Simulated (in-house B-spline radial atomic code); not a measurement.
**Ionising neutral oganesson with different functionals**

Computed with a radial B-spline atomic code at the basis-set limit: scalar-relativistic (spin-free X2C) Hamiltonian, Fermi nucleus of rms radius 6.13519 fm, spin-polarised at highest spin, spherical fractional occupations for the functionals, and exact exchange of hybrids averaged over the configuration. The ionisation energy is the difference of two self-consistent energies, [Rn] 5f14 6d10 7s2 7p6 → [Rn] 5f14 6d10 7s2 7p5, without Breit or QED terms; ε is the level of the shell that loses the electron (its least bound occupied spin orbital). There is no spin-orbit coupling in this Hamiltonian.

```
   method                    rung  ΔSCF (eV)  -ε(7p) (eV)
     PBE0           global hybrid      10.86         8.29
    B3LYP           global hybrid      10.88         8.06
    TPSSh           global hybrid      10.87         7.69
BHandHLYP           global hybrid      10.76         9.22
  r2SCAN0           global hybrid      11.03         8.50
    B97-1           global hybrid          ?            ?
    HSE06  range-separated hybrid          ?            ?
    wB97X  range-separated hybrid      10.65        10.38
CAM-B3LYP  range-separated hybrid      10.82         9.51
  LC-wPBE  range-separated hybrid      10.76        10.77
```

Task: What does B97-1 give?

Result: ΔSCF 10.77 eV, and -ε(7p) = 8.02 eV.

Task: What does HSE06 give?

Result: ΔSCF 10.86 eV, and -ε(7p) = 7.88 eV.

Task: Among the functionals, which spreads more, the ΔSCF values or the orbital energies?

Result: The orbital energies: ΔSCF values span about 0.38 eV and the orbital energies 3.08 eV; here energy differences depend much less on the functional than eigenvalues do.

Timing: 10 timed runs behind this took 0.54 to 4.6 s of wall time each (median 0.72 s), on one thread (processor not recorded).
